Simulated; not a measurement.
Final energies of [Ga(Et)2]+ (C[CH2][Ga+][CH2]C) in kcal/mol relative to the state "singlet", each level at its own relaxed geometry (unnamed code in def2-TZVP; open shells unrestricted; singlets unrestricted at PBE, unrestricted at r2SCAN, unrestricted at B3LYP (VWN5), unrestricted at PBE0). A star marks a level that ends at another structure (bonds, symmetry or shape) than PBE0. A few starts can't show that the lowest structure is among them.

The multiplicity alone is fixed; the levels may sit in different spatial states of the open shells.

The structure taken as zero, at PBE0/def2-TZVP:

```xyz
15

Ga    -0.0880     0.0217     0.2097
C      1.4972    -0.7939     0.9533
C      1.5992    -2.2981     0.6909
H      1.4791    -0.5658     2.0246
H      2.3456    -0.2462     0.5284
H      1.6433    -2.5332    -0.3736
H      0.7710    -2.8549     1.1317
H      2.5190    -2.6733     1.1437
C     -1.6668     0.8347    -0.5500
C     -1.4449     2.2613    -1.0573
H     -2.4329     0.7930     0.2319
H     -1.9960     0.1627    -1.3503
H     -0.7008     2.3093    -1.8537
H     -1.1415     2.9436    -0.2618
H     -2.3833     2.6392    -1.4678
```
Charge +1, spin multiplicity 1.

Some of these ends are very flat (a mode under 20 cm⁻¹), so their symmetry is not resolved and earns no star.

| state | ends at PBE0 as | PBE | r2SCAN | B3LYP (VWN5) | PBE0 |
|---|---|---|---|---|---|
| singlet | bonds of the start, linear (C2) | 0.0 | 0.0 | 0.0 | 0.0 |
| triplet | bonds of the start, bent, 97° (C1) | 46.7 | 43.7 | 43.9* | (withheld) |

**Question.** Estimate the withheld PBE0 energies.

**Answer.** 
- triplet, PBE0: 48.0

* triplet, B3LYP (VWN5): same bonds, bent, 95° (C2); against PBE0: C–Ga 2.32 against 2.23 Å; C–C–Ga–C torsions 167/168° against 51/167°, perhaps another electronic state.
